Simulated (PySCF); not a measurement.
Identify the unknown among the candidates.

All candidates are C7H7N.

- Polarisability: 89.8 au [CAM-B3LYP/def2-SVPD]
- UV, first state: lowest singlet excitation: 5.25 eV (236 nm, f = 0.497) [TDDFT CAM-B3LYP/def2-SVPD]
- Dipole: 3.36 D [CAM-B3LYP/def2-SVPD]
- Rotational structure: rotational constants A, B, C: 3.618, 1.248, 0.939 GHz [PBE0-D3(BJ)/def2-SVP]

The electronic properties come from PySCF, for the isolated species, density fitting. Levels stand in brackets. Isolated species at its PBE0-D3(BJ)/def2-SVP geometry (one conformer only).

**Question.** Which candidate is it?
A. `C=CC1=C(CC#N)C1`
B. `C=C/C=C/C=C\C#N`
C. `C=Cc1ccccn1`
D. `C=Cc1ccncc1`
E. `C=C/C=C\C=C/C#N`

**Answer.** A. It is `C=CC1=C(CC#N)C1`. Numbering: `[CH2:1]=[CH:2][C:3]1=[C:4]([CH2:5][C:6]#[N:7])[CH2:8]1`. Its formula, C7H7N, gives 5 degrees of unsaturation: 1 ring and 4 π bonds in the structure found. The optimised geometry has point group Cs and is an asymmetric top.

The others, at the same levels:
- `C=C/C=C\C=C/C#N` fails: its computed lowest singlet excitation is 4.43 eV (280 nm, f = 0.989) (against 5.25 eV), static isotropic polarisability is 110.3 au (against 89.8 au) and rotational constant A is 8.934 GHz (against 3.618 GHz).
- `C=Cc1ccncc1` fails: its computed lowest singlet excitation is 4.77 eV (260 nm, f = 0.003) (against 5.25 eV), rotational constant A is 5.460 GHz (against 3.618 GHz) and smallest rotational constant is 1.204 GHz (against 0.939 GHz).
- `C=Cc1ccccn1` fails: its computed lowest singlet excitation is 4.70 eV (264 nm, f = 0.002) (against 5.25 eV), static isotropic polarisability is 91.3 au (against 89.8 au) and rotational constant A is 5.327 GHz (against 3.618 GHz).
- `C=C/C=C/C=C\C#N` fails: its computed lowest singlet excitation is 4.43 eV (280 nm, f = 1.084) (against 5.25 eV), static isotropic polarisability is 112.5 au (against 89.8 au) and rotational constant A is 6.325 GHz (against 3.618 GHz).

Each candidate is one conformer, not necessarily the lowest. The conformers computed, where there is a choice (atom-mapped SMILES and torsion angles):
- `[CH2:1]=[CH:2][C:3]1=[C:4]([CH2:5][C:6]#[N:7])[CH2:8]1`: C1–C2–C3–C4 180°, C3–C4–C5–C6 0°
- `[CH2:1]=[CH:2]/[CH:3]=[CH:4]\[CH:5]=[CH:6]/[C:7]#[N:8]`: C1–C2–C3–C4 180°, C3–C4–C5–C6 180°
- `[CH2:1]=[CH:2][c:3]1[cH:4][cH:5][n:6][cH:7][cH:8]1`: C1–C2–C3–C4 0°
- `[CH2:1]=[CH:2][c:3]1[cH:4][cH:5][cH:6][cH:7][n:8]1`: C1–C2–C3–C4 180°
- `[CH2:1]=[CH:2]/[CH:3]=[CH:4]/[CH:5]=[CH:6]\[C:7]#[N:8]`: C1–C2–C3–C4 180°, C3–C4–C5–C6 180°

Wall time of the runs with 15 atoms in the input: PBE0-D3(BJ)/def2-SVP geometry optimisation (5 runs), 20 to 63 s each; TDDFT CAM-B3LYP/def2-SVPD (5 runs), 24 s to 4.3 min each. They ran on one thread (processor not recorded). The times give a sense of scale, and aren't a controlled comparison.
